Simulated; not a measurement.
Reaction (silylene formation by 1,1-elimination): `CO[SiH](F)Cl` → `CO[Si]Cl` + H–F

Gas-phase electronic energies from the program, PBE0-D4/def2-TZVP geometries. CBS: MP2 limit from def2 TZ/QZ plus the TZ coupled-cluster correction, frozen cores. This one scheme is used for every species. One conformer a species, not always the lowest.

```
       species  CCSD(T)/def2-SVP energy (Eh)
`CO[SiH](F)Cl`                    -963.47084
    `CO[Si]Cl`                    -863.22863
           H–F                    -100.13914
```

**Question.** Work out ΔE.

**Answer.** ΔE = (-863.22863) + (-100.13914) − (-963.47084) = 0.10307 Eh = +2.80 eV. CCSD(T)/CBS gives +2.96 eV.

Largest T1 diagnostic among the species: 0.014.

From r2SCAN to r2SCAN0 (25 % exact exchange), in def2-TZVPP and without D4, ΔE moves by +0.07 eV. At CCSD(T), def2-SVP lies −0.15 eV from the extrapolated value and def2-TZVPP −0.03 eV. Leaving LDA and LC-ωPBE aside and taking each functional with its dispersion term where it has one, the values, not all of them listed here, spread over 0.54 eV, from BLYP-D4 to r2SCAN0-D4. LDA lies +0.29 eV from PBE without D4.

Wall times of runs on species here (2 to 9 atoms): BLYP-D4/def2-TZVPP single point (3 runs), 0.15 to 1.9 s each; PBE0-D4/def2-TZVP vibrational analysis (3 runs), 1.2 to 85 s each. They ran on 2 to 4 threads of Intel Xeon 6975P-C (where recorded). Some hosts were shared with other jobs. The program was a development build.
